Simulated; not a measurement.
`[CH3][In]([NH2])[TeH]` + H₂O → `[CH3][In]([NH2])[OH]` + H₂Te at 298.15 K and 1 bar (formal hydrolysis of the In–Te bond).

Gas-phase electronic energies from the program, PBE0-D4/def2-TZVP geometries. CCSD(T)/CBS is the MP2 limit (def2-TZVPP, def2-QZVPP) plus CCSD(T) − MP2 in def2-TZVPP, frozen cores. This one scheme is used for every species. Elements past krypton have def2 core potentials. For In, Te outer-core shells are correlated without core-valence functions, which leaves a few kJ/mol of doubt a bond. Each species was taken in one conformer, which may not be the lowest.

```tsv
species	CCSD(T)/CBS energy (Eh)	H − E (kJ/mol)	S (J/(mol·K))
`[CH3][In]([NH2])[TeH]`	-553.95599	202.4	408.7
H₂O	-76.37941	66.4	188.7
`[CH3][In]([NH2])[OH]`	-361.38627	216.1	377.5
H₂Te	-268.91024	41.3	228.4
```

H − E and S are ideal-gas, rigid-rotor, harmonic terms from PBE0-D4/def2-TZVP, for one conformer and one mirror image of each species. 1 Eh = 2625.50 kJ/mol, R = 8.31446 J/(mol·K).

Task: By hand: ΔE, ΔH, ΔS and ΔG.

Result: ΔE = (-361.38627) + (-268.91024) − (-553.95599) − (-76.37941) = 0.03889 Eh = 102.1 kJ/mol. Δ(H − E) = 216.1 + 41.3 − 202.4 − 66.4 = -11.4, so ΔH = 90.7 kJ/mol. ΔS = 377.5 + 228.4 − 408.7 − 188.7 = 8.5 J/(mol·K). ΔG = 90.7 − 298.15 × (8.5)/1000 = 88.2 kJ/mol.

Task: By hand: the equilibrium constant, and the temperature at which ΔG would vanish if ΔH and ΔS stayed fixed.

Result: log₁₀ K = −ΔG/(RT ln 10) = -15.5. ΔG = 0 at ΔH/ΔS = 10671 K, far beyond where these terms or the molecules hold.

The number of gas molecules stays the same, so ΔS is small and ΔH decides. A doubt of 5 kJ/mol in ΔE shifts log₁₀ K by 0.9 here. Other conformers and mirror images would add mixing entropy, several J/(mol·K) or more a flexible species. Modes under 60 cm⁻¹, often nearly free rotors, make the harmonic entropy too high. These are equilibria of isolated gas molecules and say nothing of rates. Largest T1 diagnostic: 0.015 (customary marks: 0.02 for closed shells, 0.045 for open ones).

Wall-clock times of runs on species here (3 to 10 atoms): PBE0-D4/def2-TZVPP single point (4 runs), 0.2 to 9 s each on 2 to 4 threads; CCSD(T)/def2-TZVPP single point (4 runs), 0.3 s to 1.7 min each on 2 to 4 threads, plus one NVIDIA H100 GPU for one of the runs; PBE0-D4/def2-TZVP relaxation (4 runs), 0.8 to 85 s each on 2 to 4 threads, plus one NVIDIA H100 GPU for one of the runs; PBE0-D4/def2-TZVP vibrational analysis (4 runs), 0.8 s to 2.3 min each on 2 to 4 threads, plus one NVIDIA H100 GPU for one of the runs. They ran on AMD EPYC 7R13 or Arm Neoverse V2 (where recorded). Some hosts and some GPUs were shared, and the program was a development build.
